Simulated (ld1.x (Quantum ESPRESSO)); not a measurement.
# Scattering properties, ultrasoft potential for Ta (Z = 73)

| Quantity | Value |
| --- | --- |
| Element | tantalum |
| Generator | ld1.x (Quantum ESPRESSO) 7.5 |
| Type | ultrasoft |
| Functional | BLYP |
| Relativity | scalar-relativistic |
| Frozen core | [Kr] 4d10 4f14 |
| Valence charge | 13 |
| Reference configuration | 5s2 5p6 5d3 6s1 6p1 |
| Partial waves | 5s (bound): rcut 1.40, rcutus 1.80 bohr; 6s (bound): rcut 1.40, rcutus 1.80 bohr; 5p (bound): rcut 1.80, rcutus 2.15 bohr; 6p (bound): rcut 1.80, rcutus 2.15 bohr; 5d (bound): rcut 1.40, rcutus 1.75 bohr; 5d channel at 5 Ry: rcut 1.40, rcutus 1.75 bohr |
| Local potential | all-electron potential smoothed inside 1.45 bohr (lloc = -1) |
| Core correction | a·sin(br)/r model core inside 1.25 bohr |
| Augmentation charge | built from norm-conserving waves at rcut, not smoothed further |

The phase is arctan(r·u′/u) with u = r·R(r), unwrapped; energies in Ry, scanned from -7 to 5 Ry. A pole is an energy at which the radial function vanishes at the test radius. The pseudo phase is shifted by a multiple of π to meet the all-electron one at the reference energy, and phase errors are pseudo minus all-electron; the curves can meet again beyond the range given. Levels narrower than the energy grid can be missing from the lists of poles.

```tsv
channel	radius (bohr)	reference energy (Ry)	poles, all-electron	poles, pseudo	unbroken range about the reference energy with phases within 0.05 rad	phase error 1 Ry above the reference energy (rad)
s	2.35	-0.46	-5.38, 4.01	-5.47, -1.68	not even at the reference energy	+0.863
p	2.35	-0.15	-2.72	-2.79, 0.79	not even at the reference energy	-2.541
d	2.35	-0.35	0.81	0.73	not even at the reference energy	-0.018
```

A Bessel basis up to 400 Ry misses an occupied level by 1.18 Ry, so cutoffs and ghosts were not judged. Its overlap operator is not positive definite in a basis up to 400 Ry (lowest eigenvalue p -0.20), so the file is unfit for use: the generalised eigenproblem breaks down once the basis is large enough, and its test numbers describe a broken file. The potential misses its own reference levels by up to 1.3 eV, so it is not fit for use.

Phases in the s channel:

```json
{"E (Ry)": "-7.00", "all-electron": "1.374", "pseudo": "4.513"}
{"E (Ry)": "-6.48", "all-electron": "1.352", "pseudo": "4.490"}
{"E (Ry)": "-5.96", "all-electron": "1.297", "pseudo": "4.416"}
{"E (Ry)": "-5.44", "all-electron": "-1.454", "pseudo": "1.541"}
{"E (Ry)": "-4.92", "all-electron": "-1.730", "pseudo": "1.404"}
{"E (Ry)": "-4.40", "all-electron": "-1.770", "pseudo": "1.368"}
{"E (Ry)": "-3.88", "all-electron": "-1.799", "pseudo": "1.341"}
{"E (Ry)": "-3.36", "all-electron": "-1.828", "pseudo": "1.312"}
{"E (Ry)": "-2.84", "all-electron": "-1.863", "pseudo": "1.275"}
{"E (Ry)": "-2.32", "all-electron": "-1.910", "pseudo": "1.215"}
{"E (Ry)": "-1.80", "all-electron": "-1.977", "pseudo": "0.686"}
{"E (Ry)": "-1.28", "all-electron": "-2.085", "pseudo": "-1.936"}
{"E (Ry)": "-0.76", "all-electron": "-2.289", "pseudo": "-2.078"}
{"E (Ry)": "-0.24", "all-electron": "-2.736", "pseudo": "-2.287"}
{"E (Ry)": "0.28", "all-electron": "-3.539", "pseudo": "-2.694"}
{"E (Ry)": "0.80", "all-electron": "-4.113", "pseudo": "-3.390"}
{"E (Ry)": "1.32", "all-electron": "-4.371", "pseudo": "-3.969"}
{"E (Ry)": "1.84", "all-electron": "-4.503", "pseudo": "-4.261"}
{"E (Ry)": "2.36", "all-electron": "-4.582", "pseudo": "-4.412"}
{"E (Ry)": "2.88", "all-electron": "-4.635", "pseudo": "-4.503"}
{"E (Ry)": "3.40", "all-electron": "-4.675", "pseudo": "-4.562"}
{"E (Ry)": "3.92", "all-electron": "-4.707", "pseudo": "-4.605"}
{"E (Ry)": "4.44", "all-electron": "-4.735", "pseudo": "-4.638"}
{"E (Ry)": "4.96", "all-electron": "-4.761", "pseudo": "-4.663"}
```

The run behind this took 4.8 s (wall time) on one thread (processor not recorded).
